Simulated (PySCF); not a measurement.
**Ac(HCOO)3: from a saddle point downhill**

PySCF 2.14.0, RKS PBE, Ac Stuttgart RSC 1997 with ECP60, O def2-SVP, C def2-SVP, H def2-SVP; non-relativistic Hamiltonian with scalar-relativistic core potentials where named; density fitting; no spin-orbit coupling. Relaxed within the symmetry of its start, the geometry (D3h) is

```xyz
13

Ac    0.0000    0.0000    0.0000
O     2.2855    0.0000    1.1186
O     2.2855    0.0000   -1.1186
C     2.8984    0.0000    0.0000
H     4.0197    0.0000    0.0000
O    -1.1427    1.9793    1.1186
O    -1.1427    1.9793   -1.1186
C    -1.4492    2.5101    0.0000
H    -2.0098    3.4811    0.0000
O    -1.1427   -1.9793    1.1186
O    -1.1427   -1.9793   -1.1186
C    -1.4492   -2.5101    0.0000
H    -2.0098   -3.4811    0.0000
```

and its lowest harmonic modes are -58, -11, -11, 34, 58, 58 cm⁻¹ (negative: unstable). It was moved along the lowest mode and relaxed again, within the group D3 that the move left.

Task: Where does it end, and how much lower?

Result: In D3, 0.003 eV lower, after 9 steps:
```xyz
13

Ac    0.0000    0.0000    0.0000
O     2.2854   -0.1481    1.1084
O     2.2854    0.1481   -1.1084
C     2.8984    0.0000    0.0000
H     4.0197    0.0000    0.0000
O    -1.0144    2.0532    1.1084
O    -1.2709    1.9051   -1.1084
C    -1.4492    2.5101    0.0000
H    -2.0099    3.4812    0.0000
O    -1.2709   -1.9051    1.1084
O    -1.0144   -2.0532   -1.1084
C    -1.4492   -2.5101    0.0000
H    -2.0099   -3.4812    0.0000
```

Task: How do the contacts change?

Result: 
```
       contact  saddle (Å)  end (Å)
 Ac1–O2 (HCOO)       2.545    2.544
 Ac1–O6 (HCOO)       2.545    2.544
Ac1–O10 (HCOO)       2.545    2.544
 Ac1–O7 (HCOO)       2.545    2.544
```


Task: Is the end a minimum?

Result: Yes; lowest modes 44, 52, 52, 58, 73, 73 cm⁻¹.

State: singlet.

Cost: 4 timed runs behind this (inputs of 13 atoms) took 86 s to 4.3 min of wall time each, on 4 threads of Arm Neoverse V1. The hosts were shared with other jobs, which can slow a run.
